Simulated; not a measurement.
`[CH3][Nb]([F])(=[S])[Cl]` + H–F → `[F][Nb]([F])(=[S])[Cl]` + CH₄ at 298.15 K and 1 bar (ligand exchange at the Nb–C bond).

Program: an electronic-structure code. Geometries: PBE0-D4/def2-TZVP. ΔE: electronic, gas phase. CCSD(T)/CBS adds triple-zeta CCSD(T) − MP2 to the extrapolated MP2 energy (def2 sets, frozen cores). This one scheme is used for every species. Elements past krypton have def2 core potentials. For Nb outer-core shells are correlated without core-valence functions, which leaves a few kJ/mol of doubt a bond.

```csv
species,CCSD(T)/CBS energy (Eh),H − E (kJ/mol),S (J/(mol·K))
`[CH3][Nb]([F])(=[S])[Cl]`,-1054.29499,128.2,375.1
H–F,-100.39570,33.5,173.6
`[F][Nb]([F])(=[S])[Cl]`,-1114.29003,39.5,353.2
CH₄,-40.46206,127.4,186.2
```

H − E and S are ideal-gas, rigid-rotor, harmonic terms from PBE0-D4/def2-TZVP, for one conformer and one mirror image of each species. 1 Eh = 2625.50 kJ/mol, R = 8.31446 J/(mol·K).

Problem. By hand: ΔE, ΔH, ΔS and ΔG.

Solution. ΔE = (-1114.29003) + (-40.46206) − (-1054.29499) − (-100.39570) = -0.06140 Eh = -161.2 kJ/mol. Δ(H − E) = 39.5 + 127.4 − 128.2 − 33.5 = 5.2, so ΔH = -156.0 kJ/mol. ΔS = 353.2 + 186.2 − 375.1 − 173.6 = -9.3 J/(mol·K). ΔG = -156.0 − 298.15 × (-9.3)/1000 = -153.2 kJ/mol.

Problem. By hand: the equilibrium constant, and the temperature at which ΔG would vanish if ΔH and ΔS stayed fixed.

Solution. log₁₀ K = −ΔG/(RT ln 10) = 26.8. ΔG = 0 at ΔH/ΔS = 16774 K, far beyond where these terms or the molecules hold.

The number of gas molecules stays the same, so ΔS is small and ΔH decides. A doubt of 5 kJ/mol in ΔE shifts log₁₀ K by 0.9 here. Other conformers and mirror images would add mixing entropy, several J/(mol·K) or more a flexible species. These are equilibria of isolated gas molecules and say nothing of rates. Largest T1 diagnostic: 0.023 (customary marks: 0.02 for closed shells, 0.045 for open ones).

Wall-clock times of runs on species here (2 to 8 atoms): PBE0-D4/def2-TZVP relaxation (4 runs), 0.76 to 32 s each; PBE0-D4/def2-TZVP vibrational analysis (4 runs), 1.2 s to 2.2 min each. They ran on 2 to 4 threads of Arm Neoverse V1 (where recorded). Some hosts were shared with other jobs. The program was a development build.
